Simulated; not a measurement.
Results of a calculation; reference values are marked as such.
Removal energies from the copernicium ion Cn3+, [Rn] 5f14 6d9, by Delta-SCF beside the eigenvalue of the level emptied. Level of theory: scalar-relativistic Kohn-Sham, LDA (Slater exchange, Perdew-Wang correlation), spin-polarised, spherical densities, finite nucleus; Fermi nuclear charge, rms radius of each element as measured or else 0.836 A^(1/3) + 0.57 fm (a radial shooting solver on a logarithmic mesh with Libxc functionals). Open shells are filled with parallel spins first.

removed from              final configuration  Delta-SCF (eV)  -eigenvalue (eV)
6d                              [Rn] 5f14 6d8          45.443            39.223
6p                          [Hg] 5f14 6p5 6d9          101.56            94.044
5f                              [Rn] 5f13 6d9          116.34            105.78
6s            [Xe] 4f14 5d10 5f14 6s1 6p6 6d9          177.61            169.04

Cost: 5 timed runs behind this took 0.27 to 0.3 s of wall time each (median 0.28 s), on one thread (processor not recorded).
